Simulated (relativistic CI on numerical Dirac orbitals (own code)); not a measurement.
**Line list: Electric-dipole lines, Lv97+**

Calculated at this level of theory: Dirac-Coulomb-Breit CI, separate exchange-only KLI orbitals for each configuration, a model potential for QED, unscaled Slater integrals (own radial code, finite nucleus).

CI space (outside the closed core [Ne]): 3s²3p⁶3d, 3s²3p⁵3d², 3s3p⁶3d², 3s²3p⁶4s, 3s²3p⁶4p, 3s²3p⁶4d, 3s²3p⁵3d4s, 3s²3p⁶4f, 3s²3p⁵3d4p, 3p⁶3d³, 3p⁵3d⁴, 3p⁵3d³4s. Double excitations out of closed p, d and f shells are left out; levels of such configurations are missing from the list, as are those of other unlisted configurations, and high levels can miss mixing partners. These lack a partner that the ground configuration has and come out too high: 3s²3p⁵3d4p.

| λ vac (Å) | Lower | Upper | A (s⁻¹) | E lower (eV) | E upper (eV) |
| --- | --- | --- | --- | --- | --- |
| 1.6071 | 3s²3p⁶3d ²D3/2 [1] | 3s²3p⁶4f ²F°5/2 [111] | 1.53e+15 | 0.00 | 7714.82 |
| 1.7224 | 3s²3p⁶3d ²D5/2 [7] | 3s²3p⁶4f ²F°7/2 [112] | 1.53e+15 | 614.71 | 7813.14 |
| 2.0698 | 3s²3p⁶3d ²D3/2 [1] | 3s²3p⁵3d4s ²D°3/2 [72] | 3.43e+14 | 0.00 | 5990.03 |
| 2.0711 | 3s²3p⁶3d ²D3/2 [1] | 3s²3p⁵3d4s ²F°5/2 [71] | 2.02e+14 | 0.00 | 5986.47 |
| 2.0757 | 3s²3p⁶3d ²D5/2 [7] | 3s²3p⁵3d4s ²F°7/2 [81] | 2.74e+14 | 614.71 | 6587.92 |
| 2.9970 | 3s²3p⁶3d ²D3/2 [1] | 3s²3p⁵3d² ²D°3/2 [34] | 4.08e+14 | 0.00 | 4136.98 |
| 3.0007 | 3s²3p⁶3d ²D5/2 [7] | 3s²3p⁵3d² ²P°3/2 [45] | 2.69e+14 | 614.71 | 4746.54 |
| 3.0096 | 3s²3p⁶3d ²D5/2 [7] | 3s²3p⁵3d² ²F°7/2 [44] | 2.53e+14 | 614.71 | 4734.33 |
| 3.0150 | 3s²3p⁶3d ²D5/2 [7] | 3s²3p⁵3d² ²D°5/2 [43] | 2.62e+14 | 614.71 | 4726.96 |
| 3.0766 | 3s²3p⁵3d² ²H°11/2 [11] | 3s3p⁶3d² ²G9/2 [49] | 2.75e+14 | 1087.15 | 5117.07 |
| 3.0813 | 3s²3p⁵3d² ⁴F°5/2 [4] | 3s3p⁶3d² ²F5/2 [36] | 1.20e+14 | 476.31 | 4500.10 |
| 3.0813 | 3s²3p⁵3d² ²G°7/2 [5] | 3s3p⁶3d² ²F5/2 [36] | 3.03e+14 | 476.38 | 4500.10 |
| 3.0831 | 3s²3p⁵3d² ⁴G°11/2 [23] | 3s3p⁶3d² ⁴F9/2 [61] | 2.73e+14 | 1681.67 | 5703.09 |
| 3.0850 | 3s²3p⁵3d² ⁴G°9/2 [9] | 3s3p⁶3d² ⁴F7/2 [46] | 2.69e+14 | 1070.38 | 5089.26 |
| 3.0866 | 3s²3p⁵3d² ⁴D°3/2 [2] | 3s3p⁶3d² ⁴F3/2 [35] | 1.70e+14 | 464.65 | 4481.56 |
| 3.0873 | 3s²3p⁵3d² ⁴F°7/2 [10] | 3s3p⁶3d² ⁴F5/2 [47] | 1.81e+14 | 1079.17 | 5095.10 |
| 3.0883 | 3s²3p⁵3d² ²P°3/2 [6] | 3s3p⁶3d² ⁴P1/2 [37] | 4.25e+14 | 525.68 | 4540.36 |
| 10.604 | 3s²3p⁶3d ²D5/2 [7] | 3s²3p⁵3d² ²D°5/2 [30] | 1.45e+13 | 614.71 | 1783.94 |
| 10.636 | 3s²3p⁶3d ²D3/2 [1] | 3s²3p⁵3d² ²F°5/2 [21] | 1.21e+13 | 0.00 | 1165.66 |
| 10.702 | 3s²3p⁶3d ²D3/2 [1] | 3s²3p⁵3d² ²D°3/2 [20] | 1.13e+13 | 0.00 | 1158.46 |

Terms are leading LS components. Brackets give the number of a level in order of energy, since labels repeat. The list gives strong lines, with weight on those to low levels, without lines whose two gauges differ by over a factor of 2.5, among the lowest 200 of 570 levels, so that lines to higher ones, which can be the strongest, are missing. Levels whose partners in the same complex of configurations lie outside the list can be far off, and so can their lines. Rates are taken at the computed energies, electric ones in the length gauge.

At this charge energies of transitions that change n are usually good to better than 1 %, and those within a shell (Δn = 0) to a few per cent.

LS names give the leading component of a level, which can be under half, so a name can repeat, a term be missing and a line seem to break the LS rules.

Cost: the run behind this took 0.97 s of wall time on one thread of Arm Neoverse N1. The host was shared with other jobs.
